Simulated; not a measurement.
Results of a calculation; reference values are marked as such.
Coulomb parameter of the 5f shell of the protactinium ion Pa2+ in the model configuration [Rn] 5f1 6d1 7s1, as a second difference U = [E(n + 0.5) + E(n - 0.5) - 2 E(n)] / (0.5)^2 with all orbitals relaxed. "Bare": the charge of the atom changes with n. "Screened": the 7s shell takes up the change at fixed total charge, which measures U(5f,5f) + U(7s,7s) - 2 U(5f,7s). Code: a radial shooting solver on a logarithmic mesh with Libxc functionals. Model: Dirac Kohn-Sham, PBE, spin-unpolarised, spherical densities, point nucleus; open shells are shared between the two j in proportion to 2j + 1.

start: configuration [Rn] 5f1 6d1 7s1; E - E(n) (eV) 0.000
bare +0.5: configuration [Rn] 5f1.5 6d1 7s1; E - E(n) (eV) -8.279
bare -0.5: configuration [Rn] 5f0.5 6d1 7s1; E - E(n) (eV) 11.392
screened +0.5: configuration [Rn] 5f1.5 6d1 7s0.5; E - E(n) (eV) -1.332
screened -0.5: configuration [Rn] 5f0.5 6d1 7s1.5; E - E(n) (eV) 2.197

U(bare) = 12.451 eV, U(screened by 7s) = 3.463 eV, against the Slater integral F0(5f,5f) = 16.991 eV with frozen orbitals.

Time and hardware: 5 timed runs behind this needed 0.19 s of wall time each, on one thread (processor not recorded).
